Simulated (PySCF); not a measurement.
## Electron correlation in No²⁺ (nobelium, charge +2)

Starting occupation: [Rn] 5f14. All numbers are calculated (PySCF 2.14, X2C-1e with screened-nucleus spin-orbit coupling, Gaussian nucleus, in dyall-v2z with one added diffuse shell each of s, p, d, f, g type (27s24p18d13f3g, 307 functions)). Frozen: [Xe] 4f14 5d10; 22 electrons correlated; the 244 highest virtual spinors left out.

MP2 pair energies summed by pair of shells (mhartree):

```csv
pair,energy,share (%)
5f5/2-5f7/2,-293.31,25.4
5f7/2-5f7/2,-181.54,15.7
5f7/2-6p3/2,-141.98,12.3
5f5/2-6p3/2,-108.75,9.4
5f5/2-5f5/2,-97.91,8.5
5f7/2-6p1/2,-75.33,6.5
6p3/2-6p3/2,-51.73,4.5
5f5/2-6p1/2,-49.67,4.3
6p1/2-6p3/2,-41.96,3.6
5f7/2-6s1/2,-41.14,3.6
5f5/2-6s1/2,-30.46,2.6
6p3/2-6s1/2,-18.01,1.6
6p1/2-6p1/2,-9.17,0.8
6p1/2-6s1/2,-8.13,0.7
6s1/2-6s1/2,-4.66,0.4
```

Total MP2 correlation energy: -1153.8 mhartree.

The virtual space was cut to 110 spinors, which keep -1086.9 of the -1153.8 mhartree of MP2 correlation.

```
  level  correlation energy (mhartree)
   CCSD                        -902.56
    (T)                         -26.49
CCSD(T)                        -929.05
```

Diagnostics: T1 = 0.0050, largest double amplitude 0.018.

Cost of the coupled-cluster step: 1400 s of wall time on 8 threads of Intel(R) Xeon(R) 6975P-C (shared host), for 22 occupied and 110 virtual spinors.

Iterations:

```
Init t2, MP2 energy = -1.08685776241625
CCSD nocc = 22, nmo = 132
Init t2, MP2 energy = -1.08685776241625
Init E_corr(GCCSD) = -1.08685776241625
cycle = 1  E_corr(GCCSD) = -0.842785099182047  dE = 0.244072663  norm(t1,t2) = 0.118248
cycle = 2  E_corr(GCCSD) = -0.918585269126073  dE = -0.0758001699  norm(t1,t2) = 0.0418012
cycle = 3  E_corr(GCCSD) = -0.902931562311424  dE = 0.0156537068  norm(t1,t2) = 0.0165254
cycle = 4  E_corr(GCCSD) = -0.902138681292714  dE = 0.000792881019  norm(t1,t2) = 0.00149424
cycle = 5  E_corr(GCCSD) = -0.902578076091393  dE = -0.000439394799  norm(t1,t2) = 0.000508626
cycle = 6  E_corr(GCCSD) = -0.902567220590843  dE = 1.08555006e-05  norm(t1,t2) = 6.91501e-05
cycle = 7  E_corr(GCCSD) = -0.902562890259582  dE = 4.33033126e-06  norm(t1,t2) = 2.03973e-05
cycle = 8  E_corr(GCCSD) = -0.902562534668648  dE = 3.55590933e-07  norm(t1,t2) = 5.06319e-06
cycle = 9  E_corr(GCCSD) = -0.902562892781935  dE = -3.58113287e-07  norm(t1,t2) = 1.49228e-06
cycle = 10  E_corr(GCCSD) = -0.90256278376763  dE = 1.09014305e-07  norm(t1,t2) = 4.72037e-07
cycle = 11  E_corr(GCCSD) = -0.902562784401673  dE = -6.34042707e-10  norm(t1,t2) = 1.03392e-07
GCCSD converged
E(GCCSD) = -36714.99006565494  E_corr = -0.9025627844016728
```

The coupled-cluster values are those of the cut space; adding the MP2 remainder, -66.90 mhartree, estimates the full space.

This basis was not built for core-valence correlation, so the inner-shell part is incomplete.
